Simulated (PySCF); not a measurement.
This PySCF input asks for the NMR shieldings of SMILES C=C[Si@H]1[Se][SiH2][SiH2]N1[SiH3], C₂H₁₁NSeSi₄; the geometry comes from GFN2-xTB.

```python
import basis_set_exchange as bse
import numpy as np
from pyscf import gto, dft
from pyscf.prop import nmr

atoms = """
C     3.182837    0.297836    0.405334
C     2.117420   -0.437944    0.673825
Si    0.406374    0.257345    1.029174
Se    0.386724    2.501468    0.570978
Si   -1.415960    2.464572   -0.845633
Si   -1.872870    0.215396   -1.068293
N    -0.796425   -0.566716    0.064992
Si   -0.815672   -2.310429    0.172083
H     3.119104    1.375664    0.371571
H     4.155139   -0.127426    0.208616
H     2.205363   -1.516928    0.702485
H     0.027059    0.121805    2.439569
H    -0.975839    3.179314   -2.045219
H    -2.434626    3.302471   -0.208868
H    -1.592197   -0.333746   -2.401616
H    -3.240570   -0.156604   -0.689344
H    -2.200346   -2.732875   -0.009220
H    -0.312743   -2.662544    1.495991
H     0.047425   -2.861411   -0.873887
"""
names = dict.fromkeys(["C", "Si", "Se", "N", "H"], "pcSseg-1")
basis = {el: gto.basis.parse(bse.get_basis(n, elements=[el], fmt="nwchem")) for el, n in names.items()}
mol = gto.M(atom=atoms, basis=basis, charge=0, verbose=0)
mf = dft.RKS(mol, xc="PBE0")
mf.grids.level = 2
mf.grids.alignment = dft.numint.BLKSIZE   # the property module wants whole blocks of grid points
mf.conv_tol = 1e-9
mf.kernel()

calc = nmr.RKS(mf)   # GIAO
C = mf.mo_coeff
Co = C[:, mf.mo_occ > 0]
resp = mf.gen_response(singlet=True, hermi=2)
def vind(x):   # induced exchange potential for any number of trial vectors
    d = np.einsum("pi,xij,qj->xpq", C, 2 * x.reshape(-1, C.shape[1], Co.shape[1]), Co, optimize=True)
    return np.einsum("xpq,pi,qj->xij", resp(d - d.transpose(0, 2, 1)), C, Co, optimize=True).ravel()
mo1, _ = nmr.rhf.solve_mo1(calc, with_cphf=vind)
sigma = calc.kernel(mo1)
for i, s in enumerate(sigma):   # ppm
    print("%2d %-2s %9.2f" % (i, mol.atom_pure_symbol(i), np.trace(s) / 3))
```

Question: What are the results?

Answer: 
```
 0 C      42.57
 1 C      44.42
 2 Si    326.69
 3 Se   2376.52
 4 Si    402.92
 5 Si    381.87
 6 N     254.86
 7 Si    403.52
 8 H      25.22
 9 H      25.17
10 H      24.98
11 H      25.70
12 H      26.81
13 H      26.76
14 H      26.57
15 H      26.55
16 H      26.80
17 H      26.75
18 H      26.84
```

These numbers come from an equivalent density-fitted implementation of the same equations, which agrees with the script to about 0.01 ppm for H and up to a few tenths of a ppm for heavy atoms, so last digits may differ.

Relativistic effects, spin–orbit coupling among them, are left out; they matter for Se and for the light atoms bonded to it.

Size and cost of the density-fitted run: 243 basis functions, 2.4 min wall time on 1 thread of an Arm Neoverse N1, shared host; peak memory 1.1 GiB.
